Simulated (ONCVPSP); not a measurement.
## What one change does to a pseudopotential (radium, ONCV)

ONCVPSP 4.0.1 input, shortened (lines: element, Z, core and valence counts, functional; n l f; lmax; l rc ep ncon nbas qcut; lloc lpopt rc5 dvloc0; l nproj debl; icmod fcfact rcfact), PW91, scalar-relativistic:

```
  Ra 88.00   13    3  -109134      upf
    1    0    2.00
    2    0    2.00
    2    1    6.00
    3    0    2.00
    3    1    6.00
    3    2   10.00
    4    0    2.00
    4    1    6.00
    4    2   10.00
    4    3   14.00
    5    0    2.00
    5    1    6.00
    5    2   10.00
    6    0    2.00
    6    1    6.00
    7    0    2.00
    2
    0    2.85    0.00    4    8    5.00
    1    2.85    0.00    5    9    5.20
    2    2.25    0.02    4    8    4.40
    4    5    2.15    6.00
    0    3    1.50
    1    2    3.30
    2    3    2.50
    0    0.00    0.00
```

In the d channel the program set the typed energies aside and used 0.050, 2.550, 5.050 Ha.

Change: s: qcut 4.2.

Cutoffs: the cutoffs (Ha) at which the residual kinetic energy of the hardest occupied pseudo-wave falls to 1 and 0.1 mHa per electron; they do not see the model core or the augmentation charge, which bear on the density cutoff. Errors are all-electron minus pseudo energies relative to the spin-unpolarised reference configuration.

Q: How do hardness, ghosts and transferability respond?

A: The potential gets neither clearly harder nor softer (8.8 Ha and 11 Ha → 8.8 Ha and 11 Ha); both files keep a bound ghost (d); of the 4 tests that both files solve, the error grows in 1 and shrinks in 0 by more than 15 % and 0.3 meV (median size 1.2 → 1.4 meV).

| quantity | base | changed |
| --- | --- | --- |
| cutoff, loose | 8.8 Ha | 8.8 Ha |
| cutoff, tight | 11 Ha | 11 Ha |
| loose cutoff by channel | s 7.2 Ha, p 8.8 Ha | s 5.8 Ha, p 8.8 Ha |
| bound ghosts | d | d |
| GHOST(+) flags under 300 eV | none | none |
| error for 6s2 6p6 7s1, meV [ΔE 5.48 eV] | -0.9 | -1.0 |
| error for 6s2 6p6 7s0, meV [ΔE 15.67 eV] | -1.5 | -2.6 |
| error for 6s2 6p6 7s1.5, meV [ΔE 2.19 eV] | -0.4 | -0.4 |
| error for 6s2 6p6 7s1 7p1, meV [ΔE 2.36 eV] | +2.0 | +1.8 |
| s: phases at 2.90 bohr within 0.05 rad from the reference energy up to (Ha; the scan ends near 5) | 3.9 | 3.7 |
| p: phases at 2.90 bohr within 0.05 rad from the reference energy up to (Ha; the scan ends near 5) | 4.5 | 4.5 |
| d: phases at 2.28 bohr within 0.05 rad from the reference energy up to (Ha; the scan ends near 5) | to the end of the scan | to the end of the scan |

Base: The cutoffs count occupied waves only; projector 3 of the d channel, the hardest unoccupied one, needs 70 Ha at the loose tolerance. Changed file: The cutoffs count occupied waves only; projector 3 of the d channel, the hardest unoccupied one, needs 70 Ha at the loose tolerance. A true bound ghost makes a file unfit for plane-wave use even where its test errors are small: the radial tests pick states by their node count and pass the ghost by.

Two timed runs behind this took 4.6 s of wall time each, on one thread (processor not recorded).
